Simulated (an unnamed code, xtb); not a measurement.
One start relaxed at several levels (xtb for GFN2-xTB, else the unnamed code in def2-TZVP; the unnamed code runs unrestricted): C3H5Si, drawn as [H]/[C]=C1/C[SiH2]1.

```xyz
9

C      0.0482     1.2446    -1.6319
C     -0.8205     0.1856     0.7253
Si     0.4818    -0.9491     0.6376
C     -0.0968     0.5110    -0.5336
H      0.8609     1.0360    -2.3187
H     -0.7092     0.9743     1.4975
H     -1.8294    -0.2372     0.5403
H      0.2757    -2.2013    -0.1049
H      1.7894    -0.5640     1.1887
```
Charge 0, spin multiplicity 2.

Bonds are judged by distance (1.2 times the sum of covalent radii, 1.32 for bridging hydrogen, 1.5 where pieces are held stiffly; atoms across a flat four-ring of two O, N, S or halogen bridges, and doubly bridged s-block atoms, are not joined).

The multiplicity alone is fixed; the levels may sit in different spatial states.

```csv
level,first stationary point,lowering from it (kcal/mol),final structure,point group,C–C bonds (Å),C–Si bonds (Å),C–H bonds (Å),lowest mode (cm⁻¹),"rough cost (core-s, shared machine)"
GFN2-xTB,minimum,0.0,"lost Si–C (bonds: 2 C–C, 3 C–H, 1 C–Si, 2 H–Si)",C1,1.197 to 1.441,1.912,1.048 to 1.095,98,-
PBE0-D3(BJ),minimum,0.0,same bonds,Cs,1.282 to 1.507,1.857 to 1.866,1.079 to 1.088,184,300
```

GFN2-xTB: Another start of this set ends 7.49 kcal/mol lower at this level (bonds 2 C–C, 5 C–H, 1 C–Si; Cs).
GFN2-xTB: This xTB method has no spin polarisation; the multiplicity only sets the occupations.
PBE0-D3(BJ): Another start of this set ends 39.1 kcal/mol lower at this level (bonds 2 C–C, 4 C–H, 2 C–Si, 1 H–Si; C1).
PBE0-D3(BJ): At the end point <S²> = 0.77.
